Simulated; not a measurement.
Basis sets compared for In(NH3)Me3 (C₃H₁₂InN). The state is a singlet with charge 0. Geometry PBE0-D4/def2-SVP. The program on 4 threads of Arm Neoverse V2 on a shared host; times are rough, and most runs start from earlier orbitals.

```tsv
atom	x (Å)	y (Å)	z (Å)
C1	1.6817	-1.0289	-1.1409
C2	-1.1524	-1.4760	1.2985
C3	0.7681	1.7645	1.2166
In4	0.2874	-0.1641	0.3047
N5	-1.2654	0.7216	-1.3397
H6	-2.0868	1.1293	-0.8948
H7	-1.5918	-0.0047	-1.9760
H8	-0.8315	1.4502	-1.9051
H9	2.5280	-1.5054	-0.6208
H10	2.0996	-0.2609	-1.8111
H11	1.1981	-1.8033	-1.7574
H12	-0.6642	-2.0350	2.1127
H13	-1.5747	-2.2163	0.6005
H14	-1.9822	-0.9049	1.7445
H15	-0.1270	2.2463	1.6412
H16	1.2231	2.4551	0.4887
H17	1.4900	1.6325	2.0383
```

In the def2 sets In takes a core potential, while STO-3G treats all electrons; there is no spin–orbit coupling.

STO-3G and 6-31G are all-electron sets without relativity, so their totals don't compare with the def2 sets.

Binding counts from free atoms (C triplet, In doublet, N quartet, H doublet) in the same basis, without a counterpoise term.

```
           level  functions  energy (Eh)  HOMO (eV)  LUMO (eV)  binding per atom (eV)  wall time
       HF/STO-3G         59   -5855.8690      -6.97       9.72                   3.49      0.4 s
 PBE-D4/def2-SVP        142    -366.0444      -5.12      -0.41                   3.57      1.2 s
PBE0-D4/def2-SVP        142    -366.0828      -6.33       0.45                   3.54      1.9 s
```

Task: Estimate the rows for HF/def2-TZVP, PBE-D4/def2-TZVP (with forces), PBE0-D4/def2-TZVP.

Result: 
```
                         level  functions  energy (Eh)  HOMO (eV)  LUMO (eV)  binding per atom (eV)  wall time
                  HF/def2-TZVP        246    -364.3101      -9.13       2.12                   2.60      2.2 s
PBE-D4/def2-TZVP (with forces)        246    -366.2599      -5.27      -0.95                   3.56      3.1 s
             PBE0-D4/def2-TZVP        246    -366.2897      -6.43      -0.16                   3.53      3.8 s
```
